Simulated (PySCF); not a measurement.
Ranking problems on computed properties.

All species are isolated and taken at one optimised geometry, non-relativistic unless stated. Electronic properties by PySCF.

The conformers computed, where there is a choice (atom-mapped SMILES and torsion angles):
- `[CH2:1]=[C:2]([CH3:3])[C:4]1([NH:5][SiH2:6][SH:7])[CH2:8][CH2:9]1`: C1–C2–C4–N5 100°, C2–C4–N5–Si6 -144°, C4–N5–Si6–S7 -178°, H–S7–Si6–N5 178°
- `[CH3:1][C:2]([CH3:3])([CH3:4])[C@@H:5]1[CH2:6][NH:7]1`: C1–C2–C5–C6 -88°
- `[CH2:1]=[CH:2][C@H:3]([CH:4]=[O:5])[CH2:6][C:7]([F:8])([F:9])[F:10]`: C1–C2–C3–C4 -101°, C2–C3–C4–O5 -98°, C2–C3–C6–C7 -159°, C3–C6–C7–F8 -176°
- `[CH3:1][CH2:2][C@@H:3]1[CH2:4][CH2:5][C@@H:6]1[NH2:7]`: C1–C2–C3–C4 -174°, H–N7–C6–C5 66°, H–N7–C6–C5 -175°
- `[CH2:1]=[C:2]=[P:3][CH:4]1[CH2:5][CH2:6]1`: C2–P3–C4–C5 146°
- `[N:1]#[C:2][C@H:3]([CH2:4][CH2:5][OH:6])[CH:7]([F:8])[F:9]`: C2–C3–C4–C5 -48°, C3–C4–C5–O6 -67°, C2–C3–C7–F8 -57°, H–O6–C5–C4 -175°
- `[O:1]=[C:2]([Cl:3])[c:4]1[cH:5][cH:6][cH:7][c:8]([C:9](=[O:10])[Cl:11])[cH:12]1`: O1–C2–C4–C5 180°, C7–C8–C9–O10 0°

The conformers of `O1P2OP3OP1OP(O2)O3` and `CCN1CCCC1` aren't listed.

(1) Rank by dipole moment, highest first (PBE0/pcSseg-1 at GFN2-xTB geometries).
A. `C=C(C)C1(N[SiH2]S)CC1`
B. `Cc1ccsc1`
C. `CC(C)(C)[C@@H]1CN1`
D. `C=C[C@H](C=O)CC(F)(F)F`
E. `Cc1cccs1`

(2) By how much do the two ends of that ranking differ?

(3) Rank by HOMO–LUMO gap, highest first (CAM-B3LYP/def2-SVPD at GFN2-xTB geometries).
A. `C1CCCCNC1`
B. `C#C[SiH]1N[SiH2]N1`
C. `CC[C@@H]1CC[C@@H]1N`
D. `O1P2OP3OP1OP(O2)O3`
E. `N#C[C@H](CCO)C(F)F`
F. `C1C(C1)P=C=C`

(4) Rank by lowest triplet excitation (Tamm–Dancoff), highest first (TDA CAM-B3LYP/def2-SVPD at GFN2-xTB geometries).
A. `C=C=PC1CC1`
B. `FC(F)[C@@H](CCO)C#N`
C. `C1CCCNCC1`
D. `C#C[SiH]1N[SiH2]N1`
E. `CC[C@@H]1CC[C@@H]1N`
F. `O1P2OP3OP1OP(O2)O3`

(5) By how much do the two ends of that ranking differ?

(6) Rank by HOMO energy, highest first (CAM-B3LYP/def2-SVPD at GFN2-xTB geometries).
A. `CC[C@@H]1CC[C@@H]1N`
B. `C#C[SiH]1N[SiH2]N1`
C. `CCN1CCCC1`
D. `C1CCCNCC1`
E. `C(C[C@H](C(F)F)C#N)O`
F. `O1P2OP3OP1OP(O2)O3`

(7) Rank by static isotropic polarisability, lowest first (CAM-B3LYP/def2-SVPD at GFN2-xTB geometries).
A. `C#C[SiH]1N[SiH2]N1`
B. `C(C[C@@H](C#N)C(F)F)O`
C. `P12OP3OP(O1)OP(O2)O3`
D. `C1CCCNCC1`

(8) By how much do the two ends of that ranking differ?

(9) Rank by smallest rotational constant, highest first (GFN2-xTB).
A. `C=C[C@H](C=O)CC(F)(F)F`
B. `C#C[SiH]1N[SiH2]N1`
C. `O=C(Cl)C1=CC=CC(C(=O)Cl)=C1`
D. `CC[C@@H]1CC[C@@H]1N`
E. `CC(C)(C)[C@@H]1CN1`

(10) By how much do the two ends of that ranking differ?

Results:

(1) D (3.55 D), A (1.71 D), C (1.48 D), B (0.95 D), E (0.70 D).

(2) By 2.85 D, between `C=C[C@H](C=O)CC(F)(F)F` and `Cc1cccs1`.

(3) E (10.91 eV), C (9.49 eV), D (9.36 eV), A (9.21 eV), B (8.64 eV), F (8.02 eV).

(4) B (6.49 eV), E (5.97 eV), C (5.77 eV), F (5.16 eV), D (4.89 eV), A (2.97 eV).

(5) By 3.52 eV, between `N#C[C@H](CCO)C(F)F` and `C=C=PC1CC1`.

(6) C (-7.54 eV), D (-7.81 eV), A (-8.15 eV), B (-8.42 eV), F (-9.57 eV), E (-10.19 eV).

(7) B (68.2 au), D (77.5 au), A (81.9 au), C (90.2 au).

(8) By 22.0 au, between `O1P2OP3OP1OP(O2)O3` and `N#C[C@H](CCO)C(F)F`.

(9) E (1.947 GHz), D (1.584 GHz), B (1.386 GHz), A (0.716 GHz), C (0.305 GHz).

(10) By 1.642 GHz, between `CC(C)(C)[C@@H]1CN1` and `O=C(Cl)c1cccc(C(=O)Cl)c1`.

Wall-clock times: PBE0/pcSseg-1 NMR shielding (6 runs, 12 to 22 atoms), 11 s to 1.9 min each; TDDFT CAM-B3LYP/def2-SVPD (7 runs, 10 to 20 atoms), 28 s to 2.4 min each. They ran on one thread of various Arm Neoverse and Intel Xeon processors (where recorded). The times give a sense of scale, and aren't a controlled comparison. Some hosts were shared with other jobs.
